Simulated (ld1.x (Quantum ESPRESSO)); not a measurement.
# PBEsol TM dataset for lutetium, scalar-relativistic all-electron reference.

The input file (ld1.x (Quantum ESPRESSO) 7.5):

```
&input
   title='Lu', zed=71., rel=1, dft='PBESOL', iswitch=3,
   config='[Xe] 4f14 5d1 6s1 6p1',
   nld=4, rlderiv=1.95, eminld=-16.0, emaxld=5.0, deld=0.04
 /
 &inputp
   pseudotype=2, tm=.true., lloc=0,
   nlcc=.false.,
   file_pseudopw='Lu.UPF', file_wfcaegen='ae.wfc', file_wfcncgen='nc.wfc', file_beta='beta', file_chi='chi'
 /
4
5P  2  1   6.00   0.00  1.80  1.80  0.0
4D  3  2  10.00   0.00  0.90  0.90  0.0
4F  4  3  14.00   0.00  0.70  0.70  0.0
5S  1  0   2.00   0.00  1.25  1.25  0.0
 &test
   configts(1)='4d10 4f14 5s2 5p6 5d1 6s1 6p1'
 /
```

Command:

```bash
ld1.x < Lu.in > Lu.out
```

The program printed (shortened: banner, matrices, multipoles, cross overlaps and the repeated all-electron block are left out):

```
Program LD1 v.7.5
     --------------------------- All-electron run ----------------------------

     Lu
     scalar relativistic calculation

     atomic number is 71.00
     dft =PBESOL   lsd =0 sic =0 latt =0  beta=0.20 tr2=1.0E-14
     Exchange-correlation= PBESOL
                           (   1   4  10   8   0   0   0)
     mesh =1271 r(mesh) = 100.71756 a.u. xmin = -7.00 dx = 0.01250
     1 Ry =  13.60569312 eV, c = 137.03599908

     n l     nl                  e(Ry)          e(Ha)          e(eV)
     1 0     1S 1( 2.00)     -4646.8649     -2323.4324    -63223.8177
     2 0     2S 1( 2.00)      -791.1161      -395.5581    -10763.6833
     2 1     2P 1( 6.00)      -696.0247      -348.0123     -9469.8981
     3 0     3S 1( 2.00)      -179.3505       -89.6752     -2440.1876
     3 1     3P 1( 6.00)      -150.8209       -75.4105     -2052.0232
     4 0     4S 1( 2.00)       -35.7677       -17.8839      -486.6447
     4 1     4P 1( 6.00)       -26.4064       -13.2032      -359.2779
     3 2     3D 1(10.00)      -116.5707       -58.2853     -1586.0246
     5 0     5S 1( 2.00)        -4.5989        -2.2994       -62.5706
     5 1     5P 1( 6.00)        -2.4366        -1.2183       -33.1519
     4 2     4D 1(10.00)       -14.2021        -7.1011      -193.2295
     4 3     4F 1(14.00)        -0.8172        -0.4086       -11.1190
     5 2     5D 1( 1.00)        -0.2109        -0.1054        -2.8692
     6 0     6S 1( 1.00)        -0.4057        -0.2029        -5.5203
     6 1     6P 1( 1.00)        -0.1456        -0.0728        -1.9812

     final scf error:  7.1E-15 reached in  41 iterations

     Etot =  -29117.516331 Ry,  -14558.758165 Ha, -396163.991703 eV

     Ekin =   31818.303503 Ry,   15909.151751 Ha,  432910.073153 eV
     Encl =  -71759.954643 Ry,  -35879.977321 Ha, -976343.921391 eV
     Eh   =   11415.393981 Ry,    5707.696990 Ha,  155314.347383 eV
     Exc  =    -591.259172 Ry,    -295.629586 Ha,   -8044.490848 eV

     normalization and overlap integrals

     s(1S/1S) =  1.000000  <r> =   0.0193  <r2> =    0.0005  r(max) =   0.0121
     s(2S/2S) =  1.000000  <r> =   0.0818  <r2> =    0.0079  r(max) =   0.0689
     s(2P/2P) =  1.000000  <r> =   0.0729  <r2> =    0.0065  r(max) =   0.0564
     s(3S/3S) =  1.000000  <r> =   0.2127  <r2> =    0.0517  r(max) =   0.1969
     s(3P/3P) =  1.000000  <r> =   0.2124  <r2> =    0.0523  r(max) =   0.1920
     s(4S/4S) =  1.000000  <r> =   0.4780  <r2> =    0.2581  r(max) =   0.4437
     s(4P/4P) =  1.000000  <r> =   0.5080  <r2> =    0.2937  r(max) =   0.4664
     s(3D/3D) =  1.000000  <r> =   0.1925  <r2> =    0.0435  r(max) =   0.1572
     s(5S/5S) =  1.000000  <r> =   1.1708  <r2> =    1.5443  r(max) =   1.0380
     s(5P/5P) =  1.000000  <r> =   1.3925  <r2> =    2.2098  r(max) =   1.1910
     s(4D/4D) =  1.000000  <r> =   0.5477  <r2> =    0.3483  r(max) =   0.4782
     s(4F/4F) =  1.000000  <r> =   0.7240  <r2> =    0.6984  r(max) =   0.4664
     s(5D/5D) =  1.000000  <r> =   2.7215  <r2> =    9.3216  r(max) =   1.7992
     s(6S/6S) =  1.000000  <r> =   3.5626  <r2> =   14.4501  r(max) =   3.0036
     s(6P/6P) =  1.000000  <r> =   5.0643  <r2> =   29.5293  r(max) =   4.2094

     ------------------------ End of All-electron run ------------------------

     --------------------- Generating NC pseudopotential ---------------------

      Generating local pot.: lloc=0, matching radius rcloc =   1.2500

      Wfc   5P  rcut= 1.799  Using Troullier-Martins method

      Wfc   4D  rcut= 0.893  Using Troullier-Martins method

      Wfc   4F  rcut= 0.696  Using Troullier-Martins method

     ------------------- End of pseudopotential generation -------------------

     Computing logarithmic derivative in   1.95148

       Warning: n=3, l=2 expected 0 nodes, found 1
       Setting wfc to zero for this iteration
       (This warning will only be printed once per wavefunction)

     Message from routine run_pseudo:
     Warning: convergence not achieved
     Computing logarithmic derivative in   1.95148
     Computing the partial wave expansion
       no projector for channel:   0
     R is outside the sphere for l=    1 j= 0.00
     R is outside the sphere for l=    2 j= 0.00
     R is outside the sphere for l=    3 j= 0.00

     ---------------------- Testing the pseudopotential ----------------------

     Lu
     scalar relativistic calculation

     atomic number is 71.00   valence charge is 35.00
     dft =PBESOL   lsd =0 sic =0 latt =0  beta=0.20 tr2=1.0E-14
     mesh =1271 r(mesh) = 100.71756 xmin = -7.00 dx = 0.01250

     n l     nl             e AE (Ry)        e PS (Ry)    De AE-PS (Ry)
     3 2     4D   1(10.00)      -14.20210      -14.20218        0.00008
     4 3     4F   1(14.00)       -0.81723       -0.81662       -0.00062
     1 0     5S   1( 2.00)       -4.59885       -4.59891        0.00006
     2 1     5P   1( 6.00)       -2.43662       -2.43663        0.00001
     4 2     5D   1( 1.00)       -0.21088       -0.12125       -0.08963  !
     2 0     6S   1( 1.00)       -0.40573       -0.41020        0.00447
     3 1     6P   1( 1.00)       -0.14562       -0.14671        0.00110

     eps = 3.6E-11  iter =201

     Etot =  -29117.516331 Ry,  -14558.758165 Ha, -396163.991703 eV
     Etotps = -1383.700041 Ry,    -691.850021 Ha,  -18826.198138 eV

     Ekin =    1129.798980 Ry,     564.899490 Ha,   15371.698213 eV
     Encl =   -2383.600850 Ry,   -1191.800425 Ha,  -32430.541695 eV
     Ehrt =    1233.343351 Ry,     616.671675 Ha,   16780.491145 eV
     Ecxc =     -87.639375 Ry,     -43.819687 Ha,   -1192.394441 eV
     Epseu=   -1275.602147 Ry,    -637.801074 Ha,  -17355.451359 eV

     ---------------------- End of pseudopotential test ----------------------
```

Generation and configuration tests took about 6.6 s on one core of a shared server CPU.

Transferability test of the new file with ld1.x, input:

```
&input
   title='Lu', zed=71., rel=1, dft='PBESOL', iswitch=2,
   config='[Xe] 4f14 5d1 6s1 6p1'
 /
 &test
   file_pseudo='Lu.UPF', nconf=8,
   configts(1)='4d10 4f14 5s2 5p6 5d1 6s1 6p1',
   configts(2)='4d10 4f14 5s2 5p6 5d1 6s2 6p0',
   configts(3)='4d10 4f14 5s2 5p6 5d1 6s1 6p0',
   configts(4)='4d10 4f14 5s2 5p6 5d1 6s0 6p0',
   configts(5)='4d10 4f14 5s2 5p6 5d0 6s2 6p1',
   configts(6)='4d10 4f14 5s2 5p5 5d1 6s2 6p0',
   configts(7)='4d10 4f14 5s1 5p6 5d1 6s2 6p0',
   configts(8)='4d10 4f14 5s2 5p6 5d2 6s1 6p0'
 /
```

```bash
ld1.x < Lu.test.in > Lu.test.out
```

Pseudopotential blocks of its output, shortened (energy terms left out; the distinct warnings before each block abridged to one line each):

```
     Warning: convergence not achieved
     Warning: n=3, l=2 expected 0 nodes, found 1
     ---------------------- Testing the pseudopotential ----------------------

     n l     nl             e AE (Ry)        e PS (Ry)    De AE-PS (Ry)
     3 2     4D   1(10.00)      -14.20210      -14.20218        0.00008
     4 3     4F   1(14.00)       -0.81723       -0.81662       -0.00062
     1 0     5S   1( 2.00)       -4.59885       -4.59891        0.00006
     2 1     5P   1( 6.00)       -2.43662       -2.43663        0.00001
     4 2     5D   1( 1.00)       -0.21088       -0.12125       -0.08963  !
     2 0     6S   1( 1.00)       -0.40573       -0.41020        0.00447
     3 1     6P   1( 1.00)       -0.14562       -0.14671        0.00110

     eps = 2.1E-11  iter =201

     Etot =  -29117.516330 Ry,  -14558.758165 Ha, -396163.991689 eV
     Etotps = -1383.700041 Ry,    -691.850020 Ha,  -18826.198131 eV

     ---------------------- End of pseudopotential test ----------------------

          Warning: convergence not achieved
     Warning: n=4, l=3 expected 0 nodes, found 1
     ---------------------- Testing the pseudopotential ----------------------

     n l     nl             e AE (Ry)        e PS (Ry)    De AE-PS (Ry)
     3 2     4D   1(10.00)      -14.09431      -14.10476        0.01045  !
     4 3     4F   1(14.00)       -0.70939       -0.71936        0.00997  !
     1 0     5S   1( 2.00)       -4.48969       -4.50086        0.01117  !
     2 1     5P   1( 6.00)       -2.32834       -2.33981        0.01147  !
     4 2     5D   1( 1.00)       -0.12991       -0.06206       -0.06785  !
     2 0     6S   1( 2.00)       -0.34365       -0.35661        0.01296  !
     3 1     6P   1( 0.00)       -0.09697       -0.10597        0.00900  !

     eps = 2.1E-11  iter =201

     Etot =  -29117.769752 Ry,  -14558.884876 Ha, -396167.439666 eV
     Etotps = -1383.957140 Ry,    -691.978570 Ha,  -18829.696142 eV
     dEtot_ae =      -0.253422 Ry
     dEtot_ps =      -0.257099 Ry,   Delta E=       0.003677 Ry

     ---------------------- End of pseudopotential test ----------------------

          Warning: convergence not achieved
     ---------------------- Testing the pseudopotential ----------------------

     n l     nl             e AE (Ry)        e PS (Ry)    De AE-PS (Ry)
     3 2     4D   1(10.00)      -14.58916      -14.57145       -0.01770  !
     4 3     4F   1(14.00)       -1.20411       -1.18540       -0.01870  !
     1 0     5S   1( 2.00)       -4.98515       -4.96617       -0.01898  !
     2 1     5P   1( 6.00)       -2.82377       -2.80484       -0.01893  !
     4 2     5D   1( 1.00)       -0.58079       -0.46288       -0.11792  !
     2 0     6S   1( 1.00)       -0.75168       -0.74844       -0.00323
     3 1     6P   1( 0.00)       -0.44006       -0.43791       -0.00215

     eps = 1.6E-10  iter =201

     Etot =  -29117.226674 Ry,  -14558.613337 Ha, -396160.050714 eV
     Etotps = -1383.411166 Ry,    -691.705583 Ha,  -18822.267789 eV
     dEtot_ae =       0.289656 Ry
     dEtot_ps =       0.288875 Ry,   Delta E=       0.000781 Ry

     ---------------------- End of pseudopotential test ----------------------

          Warning: convergence not achieved
     ---------------------- Testing the pseudopotential ----------------------

     n l     nl             e AE (Ry)        e PS (Ry)    De AE-PS (Ry)
     3 2     4D   1(10.00)      -15.17389      -15.14327       -0.03062  !
     4 3     4F   1(14.00)       -1.78859       -1.75658       -0.03201  !
     1 0     5S   1( 2.00)       -5.57150       -5.53806       -0.03344  !
     2 1     5P   1( 6.00)       -3.40712       -3.37360       -0.03352  !
     4 2     5D   1( 1.00)       -1.10342       -0.94580       -0.15763  !
     2 0     6S   1( 0.00)       -1.19811       -1.18926       -0.00885  !
     3 1     6P   1( 0.00)       -0.82259       -0.81636       -0.00623  !

     eps = 6.2E-11  iter =201

     Etot =  -29116.254984 Ry,  -14558.127492 Ha, -396146.830207 eV
     Etotps = -1382.445035 Ry,    -691.222517 Ha,  -18809.122900 eV
     dEtot_ae =       1.261346 Ry
     dEtot_ps =       1.255006 Ry,   Delta E=       0.006339 Ry

     ---------------------- End of pseudopotential test ----------------------

          Warning: convergence not achieved
     ---------------------- Testing the pseudopotential ----------------------

     n l     nl             e AE (Ry)        e PS (Ry)    De AE-PS (Ry)
     3 2     4D   1(10.00)      -14.32484      -14.22784       -0.09700  !
     4 3     4F   1(14.00)       -0.94065       -0.84421       -0.09643  !
     1 0     5S   1( 2.00)       -4.72610       -4.63213       -0.09397  !
     2 1     5P   1( 6.00)       -2.55366       -2.46653       -0.08713  !
     4 2     5D   1( 0.00)       -0.27675       -0.12858       -0.14817  !
     2 0     6S   1( 2.00)       -0.44204       -0.41510       -0.02695  !
     3 1     6P   1( 1.00)       -0.15947       -0.14314       -0.01633  !

     eps = 6.9E-12  iter =201

     Etot =  -29117.697161 Ry,  -14558.848581 Ha, -396166.452022 eV
     Etotps = -1383.987967 Ry,    -691.993983 Ha,  -18830.115565 eV
     dEtot_ae =      -0.180831 Ry
     dEtot_ps =      -0.287926 Ry,   Delta E=       0.107095 Ry

     ---------------------- End of pseudopotential test ----------------------

          Warning: convergence not achieved
     ---------------------- Testing the pseudopotential ----------------------

     n l     nl             e AE (Ry)        e PS (Ry)    De AE-PS (Ry)
     3 2     4D   1(10.00)      -14.99592      -14.96039       -0.03553  !
     4 3     4F   1(14.00)       -1.60213       -1.56767       -0.03446  !
     1 0     5S   1( 2.00)       -5.36147       -5.33283       -0.02864  !
     2 1     5P   1( 5.00)       -3.15959       -3.13020       -0.02939  !
     4 2     5D   1( 1.00)       -0.77912       -0.60697       -0.17215  !
     2 0     6S   1( 2.00)       -0.86048       -0.84778       -0.01271  !
     3 1     6P   1( 0.00)       -0.50381       -0.49204       -0.01177  !

     eps = 1.5E-11  iter =201

     Etot =  -29115.044388 Ry,  -14557.522194 Ha, -396130.359212 eV
     Etotps = -1381.242196 Ry,    -690.621098 Ha,  -18792.757452 eV
     dEtot_ae =       2.471941 Ry
     dEtot_ps =       2.457845 Ry,   Delta E=       0.014097 Ry

     ---------------------- End of pseudopotential test ----------------------

          Warning: convergence not achieved
     ---------------------- Testing the pseudopotential ----------------------

     n l     nl             e AE (Ry)        e PS (Ry)    De AE-PS (Ry)
     3 2     4D   1(10.00)      -15.08435      -15.04058       -0.04377  !
     4 3     4F   1(14.00)       -1.68223       -1.64117       -0.04106  !
     1 0     5S   1( 1.00)       -5.41754       -5.38765       -0.02989  !
     2 1     5P   1( 6.00)       -3.20298       -3.17388       -0.02911  !
     4 2     5D   1( 1.00)       -0.79507       -0.61565       -0.17942  !
     2 0     6S   1( 2.00)       -0.86293       -0.85019       -0.01274  !
     3 1     6P   1( 0.00)       -0.50409       -0.49214       -0.01195  !

     eps = 1.3E-11  iter =201

     Etot =  -29112.836952 Ry,  -14556.418476 Ha, -396100.325507 eV
     Etotps = -1379.033974 Ry,    -689.516987 Ha,  -18762.713062 eV
     dEtot_ae =       4.679378 Ry
     dEtot_ps =       4.666067 Ry,   Delta E=       0.013312 Ry

     ---------------------- End of pseudopotential test ----------------------

          Warning: convergence not achieved
     Warning: n=1, l=0 expected 0 nodes, found 1
     Warning: n=2, l=0 expected 1 nodes, found 0
     Warning: n=2, l=1 expected 0 nodes, found 1
     ---------------------- Testing the pseudopotential ----------------------

     n l     nl             e AE (Ry)        e PS (Ry)    De AE-PS (Ry)
     3 2     4D   1(10.00)      -14.02460       -1.18673      -12.83786  !
     4 3     4F   1(14.00)       -0.63883       -0.00003       -0.63880  !
     1 0     5S   1( 2.00)       -4.41543       -0.00000       -4.41543  !
     2 1     5P   1( 6.00)       -2.26044       -0.00047       -2.25997  !
     4 2     5D   1( 2.00)       -0.09903       -0.00000       -0.09903  !
     2 0     6S   1( 1.00)       -0.32650       -0.00000       -0.32650  !
     3 1     6P   1( 0.00)       -0.09463       -0.09463        0.00000

     eps = 1.2E+00  iter =201

     Etot =  -29117.548613 Ry,  -14558.774306 Ha, -396164.430917 eV
     Etotps =   -21.946175 Ry,     -10.973087 Ha,    -298.592916 eV
     dEtot_ae =      -0.032283 Ry
     dEtot_ps =    1361.753866 Ry,   Delta E=   -1361.786149 Ry

     ---------------------- End of pseudopotential test ----------------------
```
